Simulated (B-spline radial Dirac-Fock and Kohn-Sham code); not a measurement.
**Compton profile of Rn⁶⁺**

System: the Rn⁶⁺ ion, configuration 1s2 2s2 2p6 3s2 3p6 3d10 4s2 4p6 4d10 4f14 5s2 5p6 5d10 6s2, inside a Watson sphere of charge -6 and radius 2.4 Å (a model of the Madelung potential; inside it an electron's potential energy is raised by 36.0 eV).

The computed values come from a radial atomic solver: the impulse approximation on configuration-average Dirac-Fock orbitals. pz is in atomic units of momentum; subshell profiles are per electron, for a selection of subshells; open shells are spread over both j values by their weights.

```
 pz   J total   J 3s1/2   J 4p1/2   J 4f7/2   J 6s1/2
0.5     7.242    0.0641    0.0814    0.0550     0.382
0.6     7.065    0.0640    0.0814    0.0550     0.310
0.8     6.730    0.0636    0.0814    0.0550     0.187
  1     6.447    0.0631    0.0812    0.0550     0.108
1.2     6.204    0.0626    0.0811    0.0550    0.0700
1.4     5.969    0.0619    0.0808    0.0550    0.0587
1.6     5.713    0.0612    0.0803    0.0550    0.0575
1.8     5.424    0.0603    0.0798    0.0550    0.0565
  2     5.108    0.0594    0.0790    0.0550    0.0519
2.5     4.300    0.0568    0.0761    0.0548    0.0304
  3     3.628    0.0537    0.0717    0.0545    0.0135
  4     2.834    0.0467    0.0589    0.0527   0.00587
  5     2.404    0.0391    0.0433    0.0488   0.00528
  7     1.703    0.0247    0.0177    0.0364   0.00144
 10    0.9809    0.0107   0.00583    0.0182  0.000633
 15    0.4833   0.00500   0.00462   0.00441  0.000180
 20    0.2741   0.00472   0.00174   0.00102  5.89e-05
 30    0.1083   0.00175  0.000319  6.79e-05  3.26e-05
 40   0.05131  0.000362  0.000288  6.60e-06  6.46e-06
 60   0.01664  0.000155  0.000106    < 1e-6  1.80e-06
100  0.003742  7.14e-05  1.16e-05    < 1e-6    < 1e-6
```

Q: What is the peak value J(0), and which subshell contributes most to it?

A: J(0) = 7.790. The 6s1/2 subshell gives the largest part, 16 %.

Mean momentum ⟨p⟩ by subshell (a.u.): 1s1/2 98.3, 2s1/2 35.0, 2p1/2 45.7, 2p3/2 38.2, 3s1/2 17.5, 3p1/2 20.9, 3p3/2 18.6, 3d3/2 22.4, 3d5/2 21.7, 4s1/2 9.24, 4p1/2 10.4, 4p3/2 9.46, 4d3/2 10.6, 4d5/2 10.3, 4f5/2 11.0, 4f7/2 10.9, 5s1/2 4.32, 5p1/2 4.60, 5p3/2 4.17, 5d3/2 4.14, 5d5/2 4.00, 6s1/2 1.92.
